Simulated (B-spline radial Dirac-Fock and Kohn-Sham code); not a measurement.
# X-ray lines that fill the 3p3/2 vacancy in Mc

System: neutral moscovium in the configuration [Rn] 5f14 6d10 7s2 7p3 (predicted ground configuration).

Level of theory: independent-particle radiative and Coulomb Auger rates from relativistic LDA hole-state orbitals, with Dirac-Fock energies; a radial finite-basis atomic code.

```csv
line,multipole,energy (eV),width (meV),share (%)
M3-M4,E1,825.0,0.257,0.0477
M3-M5,E1,1323.5,10.6,1.97
M3-N1,E1,4587.2,92.0,17.1
M3-N2,E2,4850.2,0.372,0.0690
M3-N3,E2,5732.7,0.356,0.0661
M3-N4,E1,6139.9,37.2,6.90
Mγ,E1,6278.3,257,47.8
M3-N6,E2,6812.7,1.08,0.200
M3-N7,E2,6852.8,6.46,1.20
M3-O1,E1,7062.3,25.5,4.74
M3-O2,E2,7183.0,0.0853,0.0158
M3-O3,E2,7437.3,0.119,0.0221
M3-O4,E1,7614.7,10.4,1.93
M3-O5,E1,7650.6,75.6,14.0
M3-P1,E1,7798.9,6.50,1.21
M3-O6,E2,7865.8,0.142,0.0264
M3-O7,E2,7873.6,0.891,0.165
M3-P4,E1,7961.3,1.62,0.300
M3-P5,E1,7966.1,11.2,2.09
M3-Q1,E1,7967.9,1.07,0.199
```

The listed lines hold 100.0 % of the radiative rate. The radiative width is 0.539 eV in the length form and 0.539 eV in the velocity form; the two differ because the transition energies are not eigenvalue differences of the potential that gave the orbitals.

Values without a named source are computed, but for edge energies of neutral atoms, which are taken from tables.
